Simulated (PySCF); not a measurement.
Molecule: SMILES C1(C)=N[Se]C=C1, C$_{4}$H$_{5}$NSe.

Mapped SMILES: `[CH3:1][c:2]1[cH:3][cH:4][se:5][n:6]1`; H(Xn) means a hydrogen on atom n.

Geometry PBE0-D3(BJ)/def2-SVP throughout; GIAO in PySCF 2.14.0 with density-fitted response routines, gas phase, one conformer, non-relativistic; equivalent atoms averaged; functional PBE0.

Problem. How do the shifts δ (against TMS, Me2Se, NH3 at the same level) depend on the basis set? (ppm; last column core-seconds on shared hosts with different chips, so compare them loosely)

Solution. 
```
  basis set  functions     C4     C2     C3    C1     Se5     N6  H(C4)  H(C3)  H(C1)  core-s
     STO-3G         48  132.2  129.2  108.3  24.3   447.1  288.8   7.51   6.46   2.37     3.2
   pcSseg-0         80  171.6  178.7  134.2  26.2  1102.3  402.7   8.29   7.00   2.88     6.6
      6-31G         82  155.0  162.5  120.8  22.4   933.7  344.5   8.58   7.29   2.66     6.3
     6-31G*        112  151.6  159.5  118.5  21.3   934.4  322.9   8.43   6.83   2.44     8.7
    cc-pVDZ        122  157.1  165.7  123.2  21.7   931.2  346.8   8.59   6.80   2.45      10
   def2-SVP        127  156.3  164.5  122.1  21.0   986.2  348.1   8.51   6.79   2.44     9.4
   pcSseg-1        151  163.8  172.7  129.4  22.6  1046.3  366.6   8.75   6.95   2.67      12
aug-cc-pVDZ        196  157.5  166.3  121.6  21.4   891.7  339.4   9.01   7.06   2.66      23
  def2-TZVP        233  164.5  174.5  128.4  22.3  1006.6  362.4   8.92   7.04   2.57      24
    cc-pVTZ        263  162.8  172.4  127.8  22.1   978.7  359.6   8.91   7.01   2.56      36
   pcSseg-2        313  169.7  179.7  132.6  23.1  1040.9  368.6   8.96   7.08   2.61      49
```

Problem. Which nucleus moves most, in ppm?

Solution. Se5 (selenium bonded to C, N, in a 5-membered ring): from 447.1 ppm with STO-3G to 1102.3 ppm with pcSseg-0. The smallest spread is 0.51 ppm, at H(C1). Proton shifts span only some 12 ppm, so a few tenths of a ppm matter as much there as several ppm in carbon.

Problem. Taking the largest basis, pcSseg-2 (313 functions), as the yardstick, rank the others by their worst heavy-atom deviation.

Solution. pcSseg-1 7.0 ppm (151 functions), def2-TZVP 34.2 ppm (233 functions), def2-SVP 54.7 ppm (127 functions), pcSseg-0 61.4 ppm (80 functions), cc-pVTZ 62.1 ppm (263 functions), 6-31G* 106.5 ppm (112 functions), 6-31G 107.2 ppm (82 functions), cc-pVDZ 109.6 ppm (122 functions), aug-cc-pVDZ 149.2 ppm (196 functions), STO-3G 593.8 ppm (48 functions).

Relativistic effects, spin–orbit coupling among them, are left out; they matter for Se and for the light atoms bonded to it.

A small basis that lands close on one nucleus may do so by chance; judge by the trend and by all nuclei.

Hardware used for the timed runs behind this: one thread of various Arm Neoverse and Intel Xeon processors. The machines were shared with other jobs.
